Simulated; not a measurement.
# Ligand exchange: NaCl + GeH2(GeH3)(OH) → NaOH + GeH2(GeH3)Cl

Gas-phase species: NaCl, singlet; GeH2(GeH3)(OH), singlet; NaOH `[OH][Na]`, singlet; GeH2(GeH3)Cl, singlet. The partners trade Cl for OH: Na–Cl and Ge–OH bonds give way to Na–OH and Ge–Cl.

Shapes, held fixed at every level: PBE0-D4/def2-TZVP. Flexible molecules stand in one conformer, not always the lowest. Programs: an electronic-structure code. The zero-point and thermal change to 298 K, harmonic and unscaled (PBE0-D4/def2-TZVP), is -2.8 kJ/mol.

Task: Estimate ΔH(298 K) of this reaction.

Result: The highest level, CCSD(T)/def2-TZVPP, gives ΔH(298 K) = +96.1 kJ/mol; the levels span +89.3 to +118.3. The column of differences is taken from that level and isn't an error. No measured value is set beside it here. Relativity is left out for Ge. Outer-core shells of Ge, Na are correlated, in sets that cover them unevenly. Sets without diffuse functions underbind ionic bonds of s-block metals. Core time is wall time times threads, on shared x86 and Arm servers, and rough.

```csv
level,kind,ΔH(298 K) (kJ/mol),less CCSD(T)/def2-TZVPP,core time (sum over the molecules)
HF/def2-TZVPP,Hartree–Fock,+118.3,+22.2,–
SPW92/def2-TZVPP,LDA,+89.3,-6.8,12 s
BHLYP-D4/def2-TZVPP,global hybrid,+100.2,+4.1,26 s
PBE0-D4/def2-TZVPP,global hybrid,+95.1,-1.0,26 s
r2SCAN0-D4/def2-TZVPP,global hybrid,+99.7,+3.6,44 s
wB97M-V/def2-TZVPP,range-separated hybrid,+94.8,-1.3,96 s
CCSD(T)/def2-TZVPP,coupled cluster or CI,+96.1,0.0,–
```

Timing: 22 timed runs behind this (inputs of 2 to 9 atoms) took 0.25 s to 2.1 min of wall time each (median 3 s), on 2 to 4 threads of AMD EPYC 7R13 or Arm Neoverse V1 (where recorded). For example: BHLYP-D4/def2-TZVPP single point (3 runs), 0.45 to 3.1 s each; CCSD(T)/def2-TZVPP single point (3 runs), 0.55 s to 2.1 min each. This isn't a like-for-like benchmark. Some hosts were shared with other jobs. The program was a development build.
